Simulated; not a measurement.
`N=[C](N)[InH2]` + H₂Se → `N=C(N)[SeH]` + `[InH3]`  (substitution at a C–In bond)

Gas-phase electronic energies from the program, PBE0-D4/def2-TZVP geometries. CCSD(T)/CBS adds triple-zeta CCSD(T) − MP2 to the extrapolated MP2 energy (def2 sets, frozen cores). Functionals use def2-TZVPP. HSE06 is defined as in plane-wave codes. def2 core potentials past Kr. For In, Se outer-core shells are correlated without core-valence functions, which leaves a few kJ/mol of doubt a bond. Scalar relativity is left out up to krypton. Each species was taken in one conformer, which may not be the lowest.

| level | ΔE (kJ/mol) |
| --- | --- |
| revPBE-D4 | 0.4 |
| r2SCAN | 3.1 |
| r2SCAN0 | 4.2 |
| HSE06 | 5.7 |
| MP2/def2-SVP | 7.3 |
| CCSD/def2-SVP | 12.5 |
| CCSD(T)/def2-TZVPP | 11.7 |
| MP2/def2-QZVPP | 12.4 |

(1) What does CCSD(T)/CBS give? (Best estimate.)

(2) What do rigid-rotor, harmonic-oscillator terms from PBE0-D4/def2-TZVP frequencies (298.15 K, 1 bar) make of the CCSD(T)/CBS value? (Best estimate.)

Largest T1 diagnostic among the species: 0.015.

Answers

(1) The calculation gave: +16.3 kJ/mol. The listed levels differ from it by -15.9, -13.2, -12.1, -10.6, -9.0, -3.8, -4.6, -3.9 kJ/mol.

(2) The calculation gave: ΔZPE = +1.0 kJ/mol, ΔH = +14.8 kJ/mol, ΔS = -20 J/(mol·K), ΔG = +20.9 kJ/mol.

At CCSD(T), def2-SVP lies −4.7 kJ/mol from the extrapolated value and def2-TZVPP −4.6 kJ/mol. Leaving LDA and LC-ωPBE aside and taking each functional with its dispersion term where it has one, the values, not all of them listed here, spread over 13.1 kJ/mol, from B97M-V to B2PLYP. LDA lies −4.3 kJ/mol from PBE without D4.

CCSD(T)/CBS has its own doubt, a few kJ/mol and more with outer-core shells, so smaller differences from it don't rank the levels.

Wall times of runs on species here (3 to 9 atoms): revPBE-D4/def2-TZVPP single point (4 runs), 0.45 to 2.7 s each; PBE0-D4/def2-TZVPP single point (4 runs), 0.56 to 4 s each; CCSD(T)/def2-SVP single point (4 runs), 0.51 to 7.5 s each; CCSD(T)/def2-QZVPP single point (2 runs), 7.5 to 33 s each; PBE0-D4/def2-TZVP relaxation (4 runs), 3.7 to 97 s each; PBE0-D4/def2-TZVP vibrational analysis (4 runs), 4.5 s to 3 min each. They ran on 2 threads of AMD EPYC 7R13 or Arm Neoverse V1 (where recorded). Some hosts were shared, so the times are rough. The program was a development build.
